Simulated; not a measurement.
Question: All-electron atom: Ds0.5+ in [Rn] 5f14 6d9 7s0.5 (fractional occupations, a model configuration). Method: Dirac Kohn-Sham, PBEsol, spin-unpolarised, spherical densities, point nucleus; open shells fill j = l - 1/2 first; computed with a radial shooting solver on a logarithmic mesh with Libxc functionals. Some entries of the table are withheld. Estimate them.

orbital  occ.  eigenvalue (eV)  <r> (bohr)
1s1/2       2              (1)     0.01008
2s1/2       2        -36943.94     0.04146
2p1/2       2              (2)         (3)
2p3/2       4              (4)         (5)
3s1/2       2        -9835.389      0.1098
3p1/2       2        -9311.052      0.1020
3p3/2       4        -6943.559      0.1253
3d3/2       4        -6202.287         (6)
3d5/2       6        -5790.766         (7)
4s1/2       2        -2774.788      0.2359
4p1/2       2        -2529.939      0.2322
4p3/2       4        -1860.533      0.2751
4d3/2       4        -1502.333         (8)
4d5/2       6        -1392.793         (9)
4f5/2       6        -921.9636      0.2578
4f7/2       8        -889.9920      0.2631
5s1/2       2        -703.6714      0.4689
5p1/2       2        -597.6240      0.4786
5p3/2       4        -408.8131      0.5642
5d3/2       4        -260.8934      0.5998
5d5/2       6        -234.0666      0.6260
6s1/2       2        -122.3673      0.9743
6p1/2       2         -86.0327       1.051
5f5/2       6         -61.6634      0.7455
5f7/2       8         -56.3108      0.7642
6p3/2       4         -49.2943       1.300
7s1/2     0.5         -11.9153       2.564
6d3/2       4         -11.2651       1.815
6d5/2       5          -8.8050       1.982

Answer: 
(1) 1s1/2 eigenvalue (eV): -183435.0
(2) 2p1/2 eigenvalue (eV): -35758.62
(3) 2p1/2 <r> (bohr): 0.03248
(4) 2p3/2 eigenvalue (eV): -25930.56
(5) 2p3/2 <r> (bohr): 0.04557
(6) 3d3/2 <r> (bohr): 0.1069
(7) 3d5/2 <r> (bohr): 0.1133
(8) 4d3/2 <r> (bohr): 0.2667
(9) 4d5/2 <r> (bohr): 0.2782

Timing: the run behind this took 0.19 s of wall time on one thread (processor not recorded).
